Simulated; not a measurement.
Values are calculated unless marked as measured or tabulated.
Task: Level of theory: scalar-relativistic Kohn-Sham, LDA (Slater exchange, Perdew-Wang correlation), spin-polarised, spherical densities, finite nucleus; open shells are filled with parallel spins first (spin-orbit coupling, left out, can overturn this in heavy ions); Fermi nuclear charge, rms radius of each element as measured or else 0.836 A^(1/3) + 0.57 fm (a radial shooting solver on a logarithmic mesh with Libxc functionals). Response by self-consistent Sternheimer equations with the Hartree and adiabatic LDA kernel, the relativistic mass of each level held fixed and spin-orbit coupling left out. For heavy and open-shell atoms this level of theory can miss by tens of per cent. Rank Ar2+, Sg3+, Gd+, Ni3+, Eu3+, Lr (NIST ground configurations) by static dipole polarisability, largest first.

Result: Lr 169.4, Gd+ 63.95, Sg3+ 10.72, Eu3+ 6.059, Ar2+ 4.822, Ni3+ 1.788 bohr^3.

Cost: 6 timed runs behind this needed 0.53 to 2.7 s of wall time each (median 1.7 s), on one thread (processor not recorded).
